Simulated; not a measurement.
Several starts with the same atoms were relaxed. SiH(Me)3, drawn as C[SiH](C)C. Multiplicity 1 throughout.

Atoms are numbered as in this geometry, which each start damages in one way:

```xyz
14

Si     0.0606     0.2238     0.4637
C     -0.9232     1.3875    -0.6772
C      1.7722    -0.1186    -0.2928
C     -0.8884    -1.4131     0.6701
H      0.2312     0.8607     1.7841
H     -1.0807     0.9475    -1.6584
H     -1.9012     1.6125    -0.2610
H     -0.4043     2.3305    -0.8209
H      2.3639    -0.7681     0.3456
H      1.6943    -0.6004    -1.2646
H      2.3324     0.8014    -0.4312
H     -1.0095    -1.9284    -0.2791
H     -1.8802    -1.2462     1.0797
H     -0.3671    -2.0891     1.3421
```
Charge 0, spin multiplicity 1.

The numbers are results of PBE0/def2-TZVP, restricted, not measurements.

|  | start | first stationary point | final structure | point group | ΔE (kcal/mol) |
|---|---|---|---|---|---|
| A | all coordinates scaled by 0.88 | minimum | same bonds | C3v | 0.0 |
| B | bond C2-H7 stretched by 0.5 A | minimum | same bonds | C3v | 0.0 |
| C | positions of Si1 and C3 exchanged | minimum | CC(C)[SiH3] | Cs | 23.8 |
| D | bond C2-H6 stretched by 0.5 A | minimum | same bonds | C3v | 0.0 |

ΔE is the electronic energy of the final structure above the lowest one found. Bonds are judged by distance (1.2 times the sum of covalent radii, 1.32 for bridging hydrogen, 1.5 where pieces are held stiffly; atoms across a flat four-ring of two O, N, S or halogen bridges, and doubly bridged s-block atoms, are not joined). These are local relaxations, not a global search.
